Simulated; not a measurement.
Reactions of CH₂BCl₂F (`FB(Cl)CCl`).

Computed with an electronic-structure code on PBE0-D4/def2-TZVP structures; ΔE is electronic, products minus reactants. CCSD(T)/CBS is the MP2 limit (def2-TZVPP, def2-QZVPP) plus CCSD(T) − MP2 in def2-TZVPP, frozen cores. This one scheme is used for every species. Each species was taken in one conformer, which may not be the lowest.

Problem. Order these by ΔE at CCSD(T)/CBS, lowest first. (Estimate.)
A. `FB(Cl)CCl` + HCl → `FB(Cl)Cl` + `CCl`
B. `FB(Cl)CCl` + H₂O → `OB(Cl)CCl` + H–F
C. `FB(Cl)CCl` + CH₄ → `CCB(F)Cl` + HCl
D. `FB(Cl)CCl` + H₂ → `ClBCCl` + H–F

Solution. A (-18.2 kcal/mol), C (-6.5 kcal/mol), B (-3.1 kcal/mol), D (+27.4 kcal/mol).

Largest T1 diagnostic: 0.012, for `FB(Cl)Cl`.

Wall-clock times of runs on species here: MP2/def2-QZVPP single point (4 runs), 13 to 30 s each. They ran on 2 to 4 threads of Arm Neoverse V1 or Arm Neoverse V2. Shared hosts; development build.
